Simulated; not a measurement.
Task: Predict a relaxed structure of Zr(C5H4NH2)Cl3 (C5H6Cl3NZr), charge 0, singlet, at PBE-D4/def2-SVP.

Result: 
| atom | x (Å) | y (Å) | z (Å) |
| --- | --- | --- | --- |
| Zr1 | 0.0445 | 0.6199 | 1.3483 |
| C2 | -0.5022 | -0.1376 | -1.0098 |
| N3 | -1.6293 | 0.3434 | -1.6409 |
| C4 | 0.7998 | 0.4656 | -1.0167 |
| C5 | 1.6793 | -0.3565 | -0.2411 |
| C6 | 0.9248 | -1.4389 | 0.2817 |
| C7 | -0.4280 | -1.2958 | -0.1660 |
| H8 | -2.5289 | 0.0264 | -1.2781 |
| H9 | -1.6233 | 1.3296 | -1.9026 |
| H10 | 1.0732 | 1.3870 | -1.5438 |
| H11 | 2.7431 | -0.1619 | -0.0582 |
| H12 | 1.3013 | -2.2308 | 0.9408 |
| H13 | -1.2628 | -1.9644 | 0.0744 |
| Cl14 | 1.6050 | 0.4067 | 3.1212 |
| Cl15 | -2.0915 | 0.0625 | 2.2468 |
| Cl16 | -0.1051 | 2.9448 | 0.8440 |
Point group Cs (tolerance 0.1 Å). The metal has 8 neighbours: C 2.54 Å, C 2.49 Å, C 2.48 Å, C 2.48 Å, C 2.49 Å, Cl 2.37 Å, Cl 2.38 Å, Cl 2.38 Å. This is one stationary point.

In the def2 sets Zr takes a core potential; there is no spin–orbit coupling.

Run time: the PBE-D4/def2-SVP relaxation behind this (16 atoms in its input) took 34 s on one NVIDIA H100 GPU, with 2 threads of AMD EPYC 7R13. The host and GPU were shared, and the program was a development build.
